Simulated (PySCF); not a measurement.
Consider `C=CC[Si](C)(C)C` (C6H14Si). Optimised structure (Å), atoms numbered from 1:
```
C     2.4815   -0.1799   -1.7524
C     1.9875    0.3945   -0.6496
C     1.2744   -0.3010    0.4579
Si   -0.6101   -0.0295    0.4039
C    -1.3745   -0.8577    1.9122
C    -0.9732    1.8178    0.4344
C    -1.2921   -0.7947   -1.1715
H     2.4269   -1.2625   -1.9080
H     2.9609    0.4115   -2.5364
H     2.0762    1.4848   -0.5539
H     1.4586   -1.3885    0.4255
H     1.6298    0.0603    1.4391
H    -0.9675   -0.4417    2.8473
H    -2.4671   -0.7176    1.9298
H    -1.1763   -1.9414    1.9111
H    -0.5432    2.2935    1.3303
H    -2.0589    2.0041    0.4452
H    -0.5564    2.3229   -0.4509
H    -2.3808   -0.6447   -1.2463
H    -1.0978   -1.8785   -1.2048
H    -0.8229   -0.3420   -2.0589
```

These are calculated values, ωB97X-D3(BJ)/ma-def2-TZVP in PySCF (grid level 2) at geometries from PBE0-D3(BJ)/ma-def2-SVP. Thermal corrections: GFN2-xTB frequencies, unscaled, ideal gas at 298.15 K and 1 bar, quasi-RRHO entropy. These were taken at the GFN2-xTB minima.

Rank these of its positions by gas-phase deprotonation enthalpy, most acidic first.
A. C5 (methyl carbon)
B. C2 (alkene carbon)
C. C3 (allylic carbon)

C (1590 kJ/mol), A (1656 kJ/mol), B (1694 kJ/mol).

Not ranked, since the method can't order them against a listed neighbour: C1 (1698 kJ/mol).

For C2 (alkene carbon), what are ΔE (electronic) and ΔG(298 K) of the loss of the proton?

ΔE = 1727 and ΔG = 1663 kJ/mol, beside ΔH = 1694 kJ/mol. The product is `C=[C-]C[Si](C)(C)C`.

Of those listed, which site of deprotonation is favoured in THF (IEF-PCM), and by how much?

C3 (allylic carbon), by 59 kJ/mol over C5 (methyl carbon); the gas phase favours the same one.

Note: thermal terms of `C=[C-]C[Si](C)(C)C` come from a GFN2-xTB structure of other bonding; the order of C2 and C1 is undecided: the gaps lie inside the method's error (some 10 kJ/mol, one structure a species); one E/Z form of each vinyl-type anion was tried, and another may lie lower.

Time and hardware: the PySCF run behind this (21 atoms in its input) took 19 min (wall time) on one thread of Arm Neoverse V2, with a peak memory of 1.8 GiB. The host was shared with other jobs, which can slow a run.
